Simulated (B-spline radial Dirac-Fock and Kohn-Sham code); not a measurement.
## Energy-loss ionisation edge N2 (4p1/2) of Tl

System: the Tl atom, configuration 1s2 2s2 2p6 3s2 3p6 3d10 4s2 4p6 4d10 4f14 5s2 5p6 5d10 6s2 6p1. These are calculated numbers from a B-spline atomic structure program; the model is the first Born approximation with generalised oscillator strengths from a Dirac-Hartree-Slater potential (longitudinal and transverse terms; continuum final states only, so no white lines or fine structure). The edge is taken at 720.5 eV (tabulated value).

Generalised oscillator strength df/dE of the whole subshell in 10⁻³ per eV, against momentum transfer:

```tsv
q (1/a₀)	10 eV above	20 eV above	250 eV above	300 eV above
0.0400	0.342	0.364	0.348	0.342
0.0527	0.342	0.364	0.348	0.342
0.0695	0.342	0.364	0.348	0.342
0.0916	0.342	0.364	0.348	0.342
0.121	0.342	0.364	0.348	0.342
0.159	0.342	0.364	0.348	0.342
0.210	0.342	0.364	0.348	0.342
0.277	0.343	0.364	0.349	0.343
0.365	0.343	0.364	0.349	0.343
0.481	0.343	0.363	0.351	0.345
0.634	0.344	0.363	0.353	0.347
0.836	0.346	0.362	0.357	0.352
1.10	0.350	0.362	0.365	0.360
1.45	0.360	0.366	0.379	0.375
1.91	0.381	0.378	0.407	0.404
2.52	0.425	0.414	0.459	0.459
3.33	0.500	0.490	0.552	0.559
4.39	0.573	0.596	0.687	0.709
5.78	0.544	0.627	0.788	0.836
7.62	0.361	0.467	0.689	0.750
10.0	0.159	0.222	0.376	0.416
13.2	0.0406	0.0626	0.116	0.127
17.5	0.00343	0.00807	0.0195	0.0213
23.0	0.000685	0.00120	0.00263	0.00282
30.3	0.000296	0.000398	0.000711	0.000750
40.0	6.69e-05	9.13e-05	0.000159	0.000168
```

As q goes to zero the values tend to the optical oscillator strength. At 300 eV above the edge the largest value on this grid is at q = 5.78 per a₀; a free electron at rest would take up the loss of 1020 eV at q = 8.66 per a₀, where the Bethe ridge forms once the loss is well above the edge energy.
